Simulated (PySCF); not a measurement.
Consider `CB(C)F` (C2H6BF). Atom numbers as in the mapped SMILES `[CH3:1][B:2]([CH3:3])[F:4]`.

These are calculated values, ωB97X-D3(BJ)/ma-def2-TZVP in PySCF (grid level 2) at geometries from PBE0-D3(BJ)/ma-def2-SVP. The prefix ma- adds one diffuse s and one diffuse p function on all atoms but H. Zero-point and thermal terms (298.15 K, 1 bar) come from unscaled PBE0-D3(BJ)/ma-def2-SVP harmonic frequencies, with soft modes damped to free rotors in the entropy.

What are the vertical and the adiabatic ionisation energy for forming the radical cation?

11.28 eV vertical and 10.45 eV adiabatic, the latter with zero-point energy.

Where does the unpaired spin of the relaxed radical cation sit?

C3 (methyl carbon) 0.38, C1 (methyl carbon) 0.37, B2 (boron) 0.12 (intrinsic atomic orbital populations).

How far is −ε(HOMO) from the vertical value by ΔSCF?

−ε(HOMO) = 11.26 eV, which is 0.02 eV below the ΔSCF value.

---

Consider N-ethylmethylamine, `CCNC` (C3H9N). Numbering: `[CH3:1][CH2:2][NH:3][CH3:4]`

Energies: ωB97X-D3(BJ)/ma-def2-TZVP (PySCF, density fitting, integration grid level 2) on PBE0-D3(BJ)/def2-SVP structures. ωB97X-D3(BJ) is ωB97X-V with D3(BJ) in place of VV10. Thermal corrections: PBE0-D3(BJ)/def2-SVP frequencies, unscaled, ideal gas at 298.15 K and 1 bar, quasi-RRHO entropy.

Task: What are the vertical and the adiabatic ionisation energy for forming the radical cation?

Result: 8.69 eV vertical and 8.05 eV adiabatic, the latter with zero-point energy.

Task: Where does the unpaired spin of the relaxed radical cation sit?

Result: N3 (amine nitrogen) 0.85 (intrinsic atomic orbital populations).

Task: How far is −ε(HOMO) from the vertical value by ΔSCF?

Result: −ε(HOMO) = 8.77 eV, which is 0.08 eV above the ΔSCF value.

---

Consider `CSSC(F)(F)F` (C2H3F3S2). Non-hydrogen atoms are numbered in `[CH3:1][S:2][S:3][C:4]([F:5])([F:6])[F:7]`.

Energies: ωB97X-D3(BJ)/ma-def2-TZVP (PySCF, density fitting, integration grid level 2) on PBE0-D3(BJ)/def2-SVP structures. ωB97X-D3(BJ) is ωB97X-V with D3(BJ) in place of VV10. Thermal corrections: PBE0-D3(BJ)/def2-SVP frequencies, unscaled, ideal gas at 298.15 K and 1 bar, quasi-RRHO entropy.

Question: What are the vertical and the adiabatic ionisation energy for forming the radical cation?

Answer: 9.76 eV vertical and 9.14 eV adiabatic, the latter with zero-point energy.

Question: Where does the unpaired spin of the relaxed radical cation sit?

Answer: S2 (sulfide sulfur) 0.58, S3 (sulfide sulfur) 0.40 (intrinsic atomic orbital populations).

Question: How far is −ε(HOMO) from the vertical value by ΔSCF?

Answer: −ε(HOMO) = 9.90 eV, which is 0.14 eV above the ΔSCF value.

Cost: 3 timed runs behind this (inputs of 10 to 13 atoms) needed 8.8 to 15 min of wall time each, on one thread of Arm Neoverse V1 or Intel Xeon 6975P-C. The hosts were shared, so the times are rough.
